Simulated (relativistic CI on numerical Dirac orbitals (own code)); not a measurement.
Radial Dirac CI calculation of Lr¹⁷⁺.

Command:

```sh
python run_levels.py task.json out
```

Input:

```
atom Lr  Z=103  charge=17  electrons=86
nucleus A=266  rms_radius_fm=5.9465
hamiltonian dirac-coulomb  breit=on  qed=on  c_scale=1
orbitals kli  potential=per-configuration
slater_scale 1
correlation none
mixing on
grid step=0.03 r_max=14.4
scf mixing=0.4 start=green max_iterations=150 tolerance=2e-08 node_fill=0.05
configurations
  [Xe] 4f14 5d10 5f6 6s2
end
```

Output:

```
SCF 1: [Xe] 4f14 5d10 5f6 6s2
 iter      energy (Ha)   residual   last orbital (Ha)
    1    -37246.021169   7.26e+00    -24.57170
    2    -37551.615705   3.12e+00    -18.17482
    3    -37614.279145   4.82e-01    -14.17079
    4    -37615.627925   2.33e-01    -14.37576
    5    -37615.733772   6.97e-02    -14.08962
    6    -37615.778009   8.41e-03    -14.11911
    7    -37615.777858   5.24e-04    -14.10947
    8    -37615.777698   7.72e-04    -14.10866
    9    -37615.777828   7.48e-05    -14.10953
   10    -37615.777815   3.13e-07    -14.10947
   11    -37615.777814   9.88e-08    -14.10947
   12    -37615.777814   3.14e-09    -14.10947
orbital energies (Ha): 5s -31.3664  5p1/2 -28.2207  5p3/2 -23.7533  5d3/2 -19.0796  5d5/2 -18.3858  6s -14.1095  5f5/2 -12.8709  5f7/2 -12.7214
configuration averages (Ha): Dirac-Coulomb, Breit, QED
  5f6                         -37615.777814   57.291900   41.209451
levels: no., configuration, term, J, E (cm-1), weight
   1 5f6                    5D   0                0.0  0.44
   2 5f6                    7F   1            13683.8  0.49
   3 5f6                    7F   2            24109.9  0.66
   4 5f6                    7F   3            31569.3  0.71
   5 5f6                    7F   4            37169.8  0.68
   6 5f6                    5G   6            39163.4  0.27
   7 5f6                    7F   0            39434.3  0.59
   8 5f6                    7F   5            40809.9  0.58
   9 5f6                    5L   6            51884.2  0.28
  10 5f6                    7F   1            53074.7  0.37
  11 5f6                    3F   2            57304.1  0.32
  12 5f6                    3G   3            60222.1  0.25
  13 5f6                    3I   5            63646.1  0.19
  14 5f6                    5L   7            63760.9  0.47
lowest total energy -37517.933048 Ha
end: converged
```

Against the reference input this run has: grid step 0.03. The reference run ends at -37517.933689 Ha with Breit and QED terms.
